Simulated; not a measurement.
Cm1.25+, 94.75 electrons, occupied as [Rn] 5f7.75 7s1 (fractional occupations, a model configuration).

Calculated with a radial shooting solver on a logarithmic mesh with Libxc functionals: scalar-relativistic Kohn-Sham, BLYP, spin-unpolarised, spherical densities, point nucleus.

Energy parts (hartree):
total: -31226.7862
kinetic: 37518.4169
electron-nucleus: -79748.0044
Hartree: 11514.0899
exchange-correlation: -511.2887

Orbitals (lengths in bohr, moments of r in powers of bohr; <r^-3> diverges for s and p1/2):
| orbital | occ. | eigenvalue (hartree) | <r^-3> | <1/r> |
|---|---|---|---|---|
| 1s | 2 | -4740.708 | - | 133.4 |
| 2s | 2 | -901.3502 | - | 31.43 |
| 2p | 6 | -736.1470 | 57130 | 25.51 |
| 3s | 2 | -230.8931 | - | 11.53 |
| 3p | 6 | -185.5457 | 14090 | 9.879 |
| 3d | 10 | -149.0099 | 1502 | 9.118 |
| 4s | 2 | -60.50931 | - | 5.041 |
| 4p | 6 | -45.73866 | 3791 | 4.376 |
| 4d | 10 | -31.84614 | 371.3 | 3.951 |
| 4f | 14 | -17.44353 | 84.52 | 3.613 |
| 5s | 2 | -13.92243 | - | 2.307 |
| 5p | 6 | -9.26024 | 942.6 | 1.973 |
| 5d | 10 | -4.61885 | 76.49 | 1.649 |
| 5f | 7.75 | -0.45032 | 8.144 | 1.066 |
| 6s | 2 | -2.27404 | - | 0.9785 |
| 6p | 6 | -1.18727 | 143.3 | 0.7591 |
| 7s | 1 | -0.40360 | - | 0.3517 |

The highest occupied level is 7s at -10.983 eV. The density falls to 0.001 e/bohr^3 at r = 4.42 bohr.

The calculation behind this took 0.19 s (wall time) on one thread (processor not recorded).
